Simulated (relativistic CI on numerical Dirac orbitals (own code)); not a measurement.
# Th⁶⁺: computed level list

Calculated at this level of theory: Dirac-Coulomb-Breit CI, separate exchange-only KLI orbitals for each configuration, QED by a radiative potential, unscaled Slater integrals (own radial code, finite nucleus).

Configurations in the expansion (outside the closed core [Xe] 4f14): 5d¹⁰6s²6p⁴, 5d¹⁰6s6p⁵, 5d¹⁰6s²6p³6d, 5d¹⁰6s²6p³5f, 5d¹⁰6p⁶, 5d¹⁰6s²6p³6f, 5d¹⁰6s6p⁴6d, 5d¹⁰6s²6p³7s, 5d¹⁰6s²6p²5f6d, 5d¹⁰6s²6p³6g, 5d¹⁰6s²6p³7p, 5d¹⁰6s6p⁴5f, 5d¹⁰6s6p⁴6f, 5d¹⁰6s6p³5f², 5d¹⁰6s²6p³7d, 5d¹⁰6s²6p²5f7s, 5d¹⁰6s²6p³8s, 5d¹⁰6p⁵5f, 5d⁹6s²6p⁴5f, 5d¹⁰6s6p⁴6g, 5d¹⁰6s²6p³5g, 5d¹⁰6s²6p²6d6f, 5d¹⁰6s²6p²5f5g, 5d¹⁰6s²6p³8p, 5d¹⁰6s6p³6d², 5d¹⁰6p⁵7s, 5d¹⁰6s6p⁴7s, 5d¹⁰6s²6p²5f², 5d¹⁰6s²6p5f²6d, 5d¹⁰6s²6p5f³, 5d¹⁰6s²6p5f²6f, 5d¹⁰6s6p²5f²6d, 5d¹⁰6s²6p5f²7s, 5d¹⁰6s²6p²6d², 5d¹⁰6s²6p6d³, 5d¹⁰6s²6p5f6d², 5d¹⁰6s²6p6d²6f, 5d¹⁰6s6p²6d³, 5d¹⁰6s²6p6d²7s. Double excitations out of closed p, d and f shells are left out; levels of such configurations are missing from the list, as are those of other unlisted configurations, and high levels can miss mixing partners. These lack a partner that the ground configuration has and come out too high: 5d⁹6s²6p⁴5f, 5d¹⁰6s²6p³6g, 5d¹⁰6s²6p³7p, 5d¹⁰6s6p⁴5f, 5d¹⁰6s6p⁴6f.

The lowest level is 5d¹⁰6s²6p⁴ ³P2, with 71 % of that term; Hund's rules for 5d¹⁰6s²6p⁴ give ³P with J = 2, in agreement.

```tsv
No.	Configuration	Term	J	E (cm⁻¹)	%	jj configuration (%)
1	5d¹⁰6s²6p⁴	³P	2	0.0	71	6p3/2^2 (96)
2	5d¹⁰6s²6p⁴	¹S	0	16807.3	54	6p3/2^2 (96)
3	5d¹⁰6s²6p⁴	³P	1	69509.6	96	6p1/2 6p3/2^3 (96)
4	5d¹⁰6s²6p⁴	¹D	2	77392.4	68	6p1/2 6p3/2^3 (93)
5	6p³(2D°)5f	³G	3	128414.7	34	6p3/2 5f5/2 (95)
6	6p³(4S°)5f	⁵F	4	132721.1	31	6p3/2 5f5/2 (57)
7	6p³(4S°)5f	⁵F	2	135415.3	37	6p3/2 5f5/2 (90)
8	6p³(4S°)5f	⁵F	1	137625.3	43	6p3/2 5f5/2 (91)
9	6p³(2P°)5f	³G	5	139148.0	41	6p3/2 5f7/2 (94)
10	6p³(2P°)5f	³D	3	139581.2	35	6p3/2 5f7/2 (93)
11	6p³(4S°)5f	³F	4	148243.1	36	6p3/2 5f7/2 (58)
12	6p³(4S°)5f	³F	2	153930.5	41	6p3/2 5f7/2 (90)
13	5d¹⁰6s²6p⁴	³P	0	155804.9	50	6p3/2^4 (91)
14	6p³(2D°)6d	³F°	2	186625.8	26	6p3/2 6d3/2 (90)
15	6p³(4S°)6d	⁵D°	1	189391.8	33	6p3/2 6d3/2 (85)
16	6p³(4S°)6d	⁵D°	3	191133.4	29	6p3/2 6d3/2 (76)
17	6p³(2P°)6d	³P°	0	191634.8	45	6p3/2 6d3/2 (92)
18	6p³(2D°)5f	³G	3	192919.4	46	6p1/2 6p3/2^2 5f5/2 (90)
19	5d¹⁰6s6p⁵	³P°	2	193587.7	31	6p3/2 6d5/2 (61)
20	6p³(2D°)5f	³F	2	193917.9	53	6p1/2 6p3/2^2 5f5/2 (92)
21	6p³(4S°)5f	⁵F	4	196613.0	46	6p1/2 6p3/2^2 5f7/2 (59)
22	6p³(4S°)5f	⁵F	1	198011.6	40	6p1/2 6p3/2^2 5f5/2 (89)
23	6p³(2P°)6d	³F°	4	198455.7	39	6p3/2 6d5/2 (93)
24	6p³(2D°)5f	³F	4	200214.5	70	6p1/2 6p3/2^2 5f7/2 (51)
25	6p³(4S°)5f	⁵F	5	200666.4	45	6p1/2 6p3/2^2 5f7/2 (93)
26	6p³(2D°)5f	³D	3	203403.7	45	6p1/2 6p3/2^2 5f5/2 (49)
27	6p³(2D°)5f	³G	5	206964.9	40	6p1/2 6p3/2^2 5f5/2 (78)
28	6p³(2D°)5f	³F	2	209097.8	30	6p1/2 6p3/2^2 5f5/2 (51)
29	6p³(2D°)5f	³G	5	209740.7	54	6p1/2 6p3/2^2 5f7/2 (78)
30	6p³(4S°)5f	³F	4	210696.8	46	6p1/2 6p3/2^2 5f5/2 (74)
31	6p³(2D°)5f	³H	6	212253.8	97	6p1/2 6p3/2^2 5f7/2 (97)
32	6p³(2D°)5f	³D	2	213095.2	55	6p1/2 6p3/2^2 5f7/2 (47)
33	6p³(2D°)5f	³D	1	213584.4	72	6p1/2 6p3/2^2 5f5/2 (49)
34	6p³(2D°)6d	³P°	1	215634.8	27	6p3/2 6d5/2 (62)
35	6p³(2D°)5f	³F	3	216033.5	54	6p1/2 6p3/2^2 5f7/2 (49)
36	5d¹⁰6s²6p³6d	³D°	3	216855.6	26	6p3/2 6d5/2 (69)
37	6p³(4S°)5f	³F	3	217538.5	57	6p1/2 6p3/2^2 5f5/2 (52)
38	5d¹⁰6s6p⁵	³P°	2	218043.3	45	6s 6p3/2^3 (45)
39	6p³(2D°)5f	³P	1	218165.4	77	6p1/2 6p3/2^2 5f5/2 (49)
40	6p³(2D°)5f	¹D	2	219062.0	43	6p1/2 6p3/2^2 5f7/2 (84)
41	6p³(2D°)5f	³P	0	219821.7	90	6p1/2 6p3/2^2 5f5/2 (90)
42	6p³(2D°)5f	¹G	4	222743.3	64	6p1/2 6p3/2^2 5f7/2 (61)
43	6p³(2P°)5f	³D	3	225582.8	39	6p1/2 6p3/2^2 5f7/2 (91)
44	6p³(2D°)5f	¹F	3	228430.1	52	6p1/2 6p3/2^2 5f5/2 (47)
45	6p³(2P°)5f	³F	4	229682.2	36	6p1/2 6p3/2^2 5f7/2 (94)
```

Energies count from the lowest computed level; ° marks odd parity. Percentages are summed over parent terms; the parents shown are those of the largest component, closed shells are left out there. Filled j subshells are mostly left out of the jj labels.

The mean weight of the leading LS term, summed over parents, in these 45 levels is 49 %, and that of the leading jj configuration (from the same eigenvectors) 76 %, so jj coupling describes them better and the LS labels are nominal.

At this charge configurations can still be misplaced by up to about 7 % of their energy. Levels and lines within the n = 5 or 6 shells can be off by up to 10 % or somewhat more, and those that change n by about 2 %, since core polarisation is missing. Levels that differ in their count of f electrons can be misplaced by several ten thousand cm⁻¹, since the correlation energy of f electrons is missing or only estimated; rates across such gaps can be off by orders of magnitude.

LS names give the leading component of a level, which can be under half, so a name can repeat, a term be missing and a line seem to break the LS rules.

The run behind this took 27 s of wall time on one thread of Intel Xeon Platinum 8259CL (Skylake/Cascade Lake). The host was shared, so the time is rough.
